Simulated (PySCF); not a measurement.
Computed vibrations of [La(COT)(NH2)2]−

[La(COT)(NH2)2]− (singlet). PySCF 2.14.0, RKS PBE, La lcecp-1-SVP with ECP46, C def2-SVP, H def2-SVP, N def2-SVP; non-relativistic Hamiltonian with scalar-relativistic core potentials where named; density fitting; no spin-orbit coupling. Central differences of gradients.

```xyz
23

La    0.0000    0.0000   -0.6427
C     1.8506    0.0000    1.5909
C     1.3155    1.3140    1.5194
C     0.0000    1.8666    1.4561
C    -1.3155    1.3140    1.5194
C    -1.8506    0.0000    1.5909
C    -1.3155   -1.3140    1.5194
C     0.0000   -1.8666    1.4561
C     1.3155   -1.3140    1.5194
H     2.9531    0.0000    1.5455
H     2.1006    2.0874    1.4519
H     0.0000    2.9678    1.3732
H    -2.1006    2.0874    1.4519
H    -2.9531    0.0000    1.5455
H    -2.1006   -2.0874    1.4519
H     0.0000   -2.9678    1.3732
H     2.1006   -2.0874    1.4519
N     1.8972    0.0000   -2.0989
H     2.4482   -0.8128   -2.4166
H     2.4482    0.8128   -2.4166
N    -1.8972    0.0000   -2.0989
H    -2.4482    0.8128   -2.4166
H    -2.4482   -0.8128   -2.4166
```

Run from Python with OMP_NUM_THREADS=4. Where DIIS fails, smearing, a level shift and second-order steps follow.
It took 14 min on 4 threads of Arm Neoverse V1, on a shared host.

Question: What are the harmonic wavenumbers and infrared intensities?

Answer: Modes are labelled in C2v; negative numbers are unstable modes, those under 60 cm⁻¹ near the noise; a finer grid moves soft modes by up to 10 cm⁻¹.
```csv
cm⁻¹,km/mol,symmetry
-277,–,a2
-240,–,b2
14,0.0,a2
94,4.4,b2
102,1.3,b1
142,1.2,a1
171,1.3,b1
204,10.6,a1
204,0.4,b2
233,0.0,a2
254,0.2,a1
265,0.0,a2
289,54.0,b2
298,24.8,b1
308,229.2,a1
357,0.0,a2
359,0.6,a1
409,148.2,b1
428,133.3,a1
504,0.5,b2
526,0.1,b1
582,0.1,a1
665,132.8,a1
712,0.1,b1
720,0.5,b2
747,3.0,a1
751,0.1,b1
756,0.1,b2
785,0.0,a2
790,0.0,a1
855,7.2,b2
870,8.0,b1
894,24.4,b2
894,0.0,a1
897,22.2,b1
960,0.0,a1
1157,0.9,a1
1158,0.0,a2
1260,0.0,a2
1264,0.0,b1
1278,0.0,b2
1341,0.0,a2
1392,4.4,b1
1396,6.6,b2
1469,6.9,b1
1471,0.9,a1
1481,0.0,a2
1482,2.6,a1
1501,1.0,b2
1502,0.8,b1
1595,0.0,a2
3047,0.0,a1
3049,0.0,b2
3054,1.4,b1
3064,0.0,a2
3067,0.2,a1
3080,107.8,b2
3084,102.7,b1
3092,7.3,a1
3375,10.1,b1
3375,9.5,a1
3456,0.0,a2
3457,6.6,b2
```

Question: Is this a minimum?

Answer: No: 2 unstable; the lowest moves the atoms so:
```
La   0.00  0.00  0.00
C    0.00  0.00  0.00
C    0.00  0.00  0.00
C    0.00  0.00  0.00
C    0.00  0.00  0.00
C    0.00  0.00  0.00
C    0.00  0.00  0.00
C    0.00  0.00  0.00
C    0.00  0.00  0.00
H    0.00  0.00  0.00
H    0.00  0.00 -0.01
H    0.00  0.00  0.00
H    0.00  0.00  0.01
H    0.00  0.00  0.00
H    0.00  0.00 -0.01
H    0.00  0.00  0.00
H    0.00  0.00  0.01
N    0.00 -0.02  0.00
H    0.26 -0.01  0.43
H   -0.26 -0.01 -0.43
N    0.00  0.02  0.00
H   -0.26  0.01  0.43
H    0.26  0.01 -0.43
```
